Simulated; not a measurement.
Nudged elastic band run: C3H7NSi

input.yaml

```yaml
crystal:
  periodic: [false, false, false]
  atoms:
    - { symbol: C, position_ang: [-2.191879, 0.919848, 1.482805] }
    - { symbol: C, position_ang: [-1.277109, 0.167565, 1.197551] }
    - { symbol: Si, position_ang: [0.116716, -0.948611, 0.732163] }
    - { symbol: C, position_ang: [0.7669, -0.45475, -0.980131] }
    - { symbol: "N", position_ang: [1.213826, 0.936109, -0.980921] }
    - { symbol: H, position_ang: [-3.000423, 1.57974, 1.740586] }
    - { symbol: H, position_ang: [1.181914, -0.83505, 1.765716] }
    - { symbol: H, position_ang: [-0.391519, -2.351481, 0.696262] }
    - { symbol: H, position_ang: [1.630843, -1.114823, -1.180678] }
    - { symbol: H, position_ang: [0.001147, -0.716706, -1.74433] }
    - { symbol: H, position_ang: [0.428821, 1.564195, -0.805885] }
    - { symbol: H, position_ang: [1.597663, 1.198866, -1.889039] }
basis:
  gaussian: { orbitals: def2-SVP }
hamiltonian:
  xc: b3lyp
neb:
  order_check: false
  images: 7
  f_tol: 0.03
  max_iterations: 60
  final_atoms:
    - { symbol: C, position_ang: [-2.72756926, 0.3352814, 1.62482247] }
    - { symbol: C, position_ang: [-1.59634129, 0.01626328, 1.30513585] }
    - { symbol: Si, position_ang: [0.10712442, -0.46230508, 0.78397371] }
    - { symbol: C, position_ang: [0.44392024, 0.12279797, -0.98992567] }
    - { symbol: "N", position_ang: [1.84809605, -0.13423049, -1.31650369] }
    - { symbol: H, position_ang: [-3.72491711, 0.61525346, 1.91230629] }
    - { symbol: H, position_ang: [1.08556681, 0.1783256, 1.71220383] }
    - { symbol: H, position_ang: [0.24679918, -1.94067967, 0.88779953] }
    - { symbol: H, position_ang: [-0.19658533, -0.48706251, -1.6510364] }
    - { symbol: H, position_ang: [0.10077115, 1.17235094, -1.11891628] }
    - { symbol: H, position_ang: [2.45864261, 0.50586228, -0.80792826] }
    - { symbol: H, position_ang: [2.03139252, 0.02304482, -2.3078324] }
  initial_path:
    images:
      - { positions_ang: [[-2.191879, 0.919848, 1.482805], [-1.277109, 0.167565, 1.197551], [0.116716, -0.948611, 0.732163], [0.7669, -0.45475, -0.980131], [1.213826, 0.936109, -0.980921], [-3.000423, 1.57974, 1.740586], [1.181914, -0.83505, 1.765716], [-0.391519, -2.351481, 0.696262], [1.630843, -1.114823, -1.180678], [0.001147, -0.716706, -1.74433], [0.428821, 1.564195, -0.805885], [1.597663, 1.198866, -1.889039]] }
      - { positions_ang: [[-2.28047889, 0.82152947, 1.50270541], [-1.34567218, 0.14317488, 1.20928099], [0.10648206, -0.88380101, 0.73908285], [0.72169918, -0.41995509, -0.99772692], [1.35271962, 0.82167609, -1.02591094], [-3.1371574, 1.43387998, 1.76127213], [1.18666482, -0.661785, 1.7398829], [-0.27372572, -2.2949111, 0.76469325], [1.38436905, -1.13838586, -1.27505377], [-0.07018471, -0.4646392, -1.66875262], [0.73998152, 1.5200056, -0.76940219], [1.69220267, 1.06811325, -1.9459721]] }
      - { positions_ang: [[-2.36907878, 0.72321093, 1.52260583], [-1.41423537, 0.11878476, 1.22101097], [0.09624812, -0.81899101, 0.74600269], [0.67649836, -0.38516018, -1.01532283], [1.49161324, 0.70724319, -1.07090087], [-3.27389181, 1.28801995, 1.78195826], [1.19141564, -0.48852, 1.7140498], [-0.15593245, -2.2383412, 0.8331245], [1.1378951, -1.16194872, -1.36942955], [-0.14151643, -0.2125724, -1.59317524], [1.05114205, 1.4758162, -0.73291937], [1.78674233, 0.93736049, -2.00290519]] }
      - { positions_ang: [[-2.45767867, 0.6248924, 1.54250624], [-1.48279855, 0.09439465, 1.23274096], [0.08601418, -0.75418102, 0.75292254], [0.63129755, -0.35036527, -1.03291875], [1.63050686, 0.59281028, -1.11589081], [-3.41062621, 1.14215993, 1.80264439], [1.19616645, -0.315255, 1.6882167], [-0.03813917, -2.18177131, 0.90155575], [0.89142115, -1.18551159, -1.46380532], [-0.21284814, 0.03949439, -1.51759786], [1.36230257, 1.43162679, -0.69643656], [1.881282, 0.80660774, -2.05983829]] }
      - { positions_ang: [[-2.54627856, 0.52657386, 1.56240666], [-1.55136174, 0.07000453, 1.24447095], [0.07578023, -0.68937102, 0.75984239], [0.58609673, -0.31557036, -1.05051466], [1.76940048, 0.47837738, -1.16088074], [-3.54736062, 0.9962999, 1.82333052], [1.20091727, -0.14199, 1.6623836], [0.0796541, -2.12520141, 0.969987], [0.6449472, -1.20907445, -1.55818109], [-0.28417985, 0.29156119, -1.44202049], [1.67346309, 1.38743739, -0.65995375], [1.97582166, 0.67585499, -2.11677138]] }
      - { positions_ang: [[-2.59160124, 0.47875075, 1.57801061], [-1.56260662, 0.05656922, 1.25963718], [0.08361628, -0.63260454, 0.76587522], [0.55055261, -0.20597828, -1.03536741], [1.78907438, 0.32522541, -1.19978648], [-3.59174974, 0.90103829, 1.84557446], [1.17207966, -0.0619111, 1.67483866], [0.12144037, -2.07907097, 0.94944013], [0.43456407, -1.02857146, -1.58139492], [-0.1879421, 0.51175863, -1.36124443], [1.86975797, 1.16704361, -0.69694738], [1.98971438, 0.51265245, -2.16453664]] }
      - { positions_ang: [[-2.63692391, 0.43092763, 1.59361456], [-1.57385151, 0.0431339, 1.2748034], [0.09145233, -0.57583805, 0.77190805], [0.51500849, -0.0963862, -1.02022017], [1.80874827, 0.17207344, -1.23869221], [-3.63613886, 0.80577668, 1.86781841], [1.14324204, 0.0181678, 1.68729372], [0.16322664, -2.03294054, 0.92889326], [0.22418093, -0.84806848, -1.60460874], [-0.09170435, 0.73195607, -1.28046838], [2.06605285, 0.94664984, -0.73394101], [2.00360709, 0.34944991, -2.21230189]] }
      - { positions_ang: [[-2.68224658, 0.38310451, 1.60921851], [-1.5850964, 0.02969859, 1.28996963], [0.09928837, -0.51907157, 0.77794088], [0.47946436, 0.01320589, -1.00507292], [1.82842216, 0.01892148, -1.27759795], [-3.68052799, 0.71051507, 1.89006235], [1.11440442, 0.0982467, 1.69974877], [0.20501291, -1.98681011, 0.9083464], [0.0137978, -0.6675655, -1.62782257], [0.0045334, 0.95215351, -1.19969233], [2.26234773, 0.72625606, -0.77093463], [2.01749981, 0.18624736, -2.26006714]] }
      - { positions_ang: [[-2.72756926, 0.3352814, 1.62482247], [-1.59634129, 0.01626328, 1.30513585], [0.10712442, -0.46230508, 0.78397371], [0.44392024, 0.12279797, -0.98992567], [1.84809605, -0.13423049, -1.31650369], [-3.72491711, 0.61525346, 1.91230629], [1.08556681, 0.1783256, 1.71220383], [0.24679918, -1.94067967, 0.88779953], [-0.19658533, -0.48706251, -1.6510364], [0.10077115, 1.17235094, -1.11891628], [2.45864261, 0.50586228, -0.80792826], [2.03139252, 0.02304482, -2.3078324]] }
```

Run as:

```bash
$ dft run input.yaml --threads 2 --pin off --max-ram 3072MiB --backend cpu --events-out ev --progress --plain --runs-dir out
```

Output, in part (warnings, iteration lines, the closing report on the highest movable image, with atoms numbered from 0):

```
NEB end point (image 0): max|allowed force component| = 1.151e-2 eV/Å (the criterion of neb.relax_end_points is 1.000e-2)
NEB end point (image 8): max|allowed force component| = 1.390e-2 eV/Å (the criterion of neb.relax_end_points is 1.000e-2)
NEB iter   1: max|band force component| = 1.061e1 eV/Å  barrier→ = 1.2049 eV  barrier← = 1.1917 eV  Δτ_max = 0.1643 Å  (233 SCF iters)
NEB iter   2: max|band force component| = 1.332e0 eV/Å  barrier→ = 0.1706 eV  barrier← = 0.1574 eV  Δτ_max = 0.0476 Å  (209 SCF iters)
NEB iter   3: max|band force component| = 5.108e-1 eV/Å  barrier→ = 0.1228 eV  barrier← = 0.1097 eV  Δτ_max = 0.0233 Å  (216 SCF iters)
NEB iter   4: max|band force component| = 1.610e-1 eV/Å  barrier→ = 0.1201 eV  barrier← = 0.1069 eV  CI = image 4  Δτ_max = 0.0264 Å  (219 SCF iters)
NEB iter   5: max|band force component| = 5.878e-2 eV/Å  barrier→ = 0.1195 eV  barrier← = 0.1063 eV  CI = image 4  Δτ_max = 0.0173 Å  (219 SCF iters)
NEB iter   6: max|band force component| = 4.159e-2 eV/Å  barrier→ = 0.1191 eV  barrier← = 0.1059 eV  CI = image 4  Δτ_max = 0.0137 Å  (205 SCF iters)
NEB iter   7: max|band force component| = 3.207e-2 eV/Å  barrier→ = 0.1189 eV  barrier← = 0.1057 eV  CI = image 4  Δτ_max = 0.0053 Å  (189 SCF iters)
NEB iter   8: max|band force component| = 1.536e-2 eV/Å  barrier→ = 0.1189 eV  barrier← = 0.1057 eV  CI = image 4  Δτ_max = 0.0000 Å  (358 SCF iters)
Total energy: -12585.29792788 eV, -462.5011682283 hartree
Atom 0 at    -2.559083     0.566690     1.560715 Å, force     0.001459    -0.000917    -0.002597 eV/Å
Atom 1 at    -1.494435     0.058335     1.257312 Å, force    -0.000833    -0.002223     0.004507 eV/Å
Atom 2 at     0.118852    -0.697615     0.775869 Å, force     0.002348     0.001292     0.000672 eV/Å
Atom 3 at     0.546350    -0.268528    -1.038207 Å, force     0.007513     0.009920     0.002076 eV/Å
Atom 4 at     1.775832     0.522923    -1.132224 Å, force    -0.010657     0.002659    -0.003709 eV/Å
Atom 5 at    -3.499046     1.012195     1.832100 Å, force     0.000108     0.000995    -0.000562 eV/Å
Atom 6 at     1.171448    -0.173654     1.691127 Å, force    -0.000440     0.001040    -0.000318 eV/Å
Atom 7 at     0.003511    -2.173423     0.960930 Å, force    -0.001963    -0.000929    -0.000136 eV/Å
Atom 8 at     0.709990    -1.230568    -1.554627 Å, force     0.000115    -0.004232    -0.002111 eV/Å
Atom 9 at    -0.351508     0.181346    -1.515249 Å, force    -0.001366    -0.001255    -0.001639 eV/Å
Atom 10 at     1.650986     1.436354    -0.694166 Å, force     0.002555    -0.004800     0.000847 eV/Å
Atom 11 at     2.004002     0.710848    -2.109480 Å, force     0.001160    -0.001549     0.002969 eV/Å
Dipole moment:    -0.161274     0.213542    -0.257753 e Å
```

The run converged. A vibrational analysis at the climbing image gives one clearly imaginary mode, 96i cm⁻¹: a first-order saddle point.

Final band (atoms are numbered from 1 in the order of the input):

```json
{"image": "0", "path coordinate (Å)": "0.00", "energy (kJ/mol)": "0.0", "dihedral H8–Si3–C4–N5 (°)": "177"}
{"image": "1", "path coordinate (Å)": "0.64", "energy (kJ/mol)": "1.7", "dihedral H8–Si3–C4–N5 (°)": "-170"}
{"image": "2", "path coordinate (Å)": "1.27", "energy (kJ/mol)": "5.6", "dihedral H8–Si3–C4–N5 (°)": "-155"}
{"image": "3", "path coordinate (Å)": "1.91", "energy (kJ/mol)": "9.7", "dihedral H8–Si3–C4–N5 (°)": "-140"}
{"image": "4", "path coordinate (Å)": "2.55", "energy (kJ/mol)": "11.5", "dihedral H8–Si3–C4–N5 (°)": "-123"}
{"image": "5", "path coordinate (Å)": "3.16", "energy (kJ/mol)": "9.9", "dihedral H8–Si3–C4–N5 (°)": "-107"}
{"image": "6", "path coordinate (Å)": "3.77", "energy (kJ/mol)": "6.2", "dihedral H8–Si3–C4–N5 (°)": "-92"}
{"image": "7", "path coordinate (Å)": "4.37", "energy (kJ/mol)": "2.7", "dihedral H8–Si3–C4–N5 (°)": "-78"}
{"image": "8", "path coordinate (Å)": "4.98", "energy (kJ/mol)": "1.3", "dihedral H8–Si3–C4–N5 (°)": "-66"}
```

Time of the run: 2.2 min on 2 threads of Arm Neoverse V2 (shared host), peak memory 0.24 GiB.
